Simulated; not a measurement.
Md, configuration [Rn] 5f13 7s2.

All-electron calculation, scalar-relativistic Kohn-Sham, PBE, spin-unpolarised, spherical densities, finite nucleus; Fermi nuclear charge, rms radius 5.89 fm (estimated from 0.836 A^(1/3) + 0.57 fm); hard spherical wall at 7 bohr. Program: a radial shooting solver on a logarithmic mesh with Libxc functionals.

Energy parts (eV):
total: -968953.40
kinetic: 1190502.65
electron-nucleus: -2500338.81
Hartree: 356146.75
exchange-correlation: -15263.98

Orbitals (lengths in bohr, moments of r in powers of bohr; r(max) is where P^2 peaks; r(90%) holds 90 % of the orbital's charge):
| orbital | occ. | eigenvalue (eV) | r(max) | r(90%) | <r^2> | <r^4> |
|---|---|---|---|---|---|---|
| 1s | 2 | -146208.7 | 0.006776 | 0.0221 | 0.0001988 | 1.171e-07 |
| 2s | 2 | -28368.47 | 0.04154 | 0.0777 | 0.002931 | 0.00001525 |
| 2p | 6 | -22696.05 | 0.03660 | 0.0779 | 0.002774 | 0.00001547 |
| 3s | 2 | -7367.117 | 0.1184 | 0.189 | 0.01883 | 0.0005362 |
| 3p | 6 | -5825.118 | 0.1237 | 0.202 | 0.02105 | 0.0006937 |
| 3d | 10 | -4675.228 | 0.1016 | 0.190 | 0.01770 | 0.0005440 |
| 4s | 2 | -1971.967 | 0.2626 | 0.393 | 0.08519 | 0.01034 |
| 4p | 6 | -1470.259 | 0.2854 | 0.433 | 0.1023 | 0.01517 |
| 4d | 10 | -1032.025 | 0.2879 | 0.457 | 0.1105 | 0.01859 |
| 4f | 14 | -591.6876 | 0.2458 | 0.459 | 0.1040 | 0.01866 |
| 5s | 2 | -452.6683 | 0.5332 | 0.783 | 0.3456 | 0.1666 |
| 5p | 6 | -291.3166 | 0.5982 | 0.897 | 0.4483 | 0.2855 |
| 5d | 10 | -140.6206 | 0.6659 | 1.06 | 0.6040 | 0.5485 |
| 6s | 2 | -60.7378 | 1.118 | 1.75 | 1.691 | 4.158 |
| 6p | 6 | -24.3484 | 1.374 | 2.32 | 2.866 | 12.85 |
| 5f | 13 | -4.4809 | 0.8038 | 1.77 | 1.498 | 5.668 |
| 7s | 2 | -3.1104 | 3.123 | 4.89 | 13.04 | 229.3 |
| 6d | 0 | 0.8757 | 2.384 | 4.73 | 10.81 | 180.6 |
| 7p | 0 | 1.6959 | 4.090 | 5.48 | 18.00 | 400.3 |
| 6f | 0 | 9.2694 | 4.666 | 5.77 | 21.23 | 529.5 |

The highest occupied level is 7s at -3.110 eV. The pressure on the wall is 1.43 GPa. The density falls to 0.001 e/bohr^3 at r = 4.90 bohr. The electron density at the nucleus is 1.496e+07 e/bohr^3 (large components only).

Cost: the run behind this needed 0.2 s of wall time on one thread (processor not recorded).
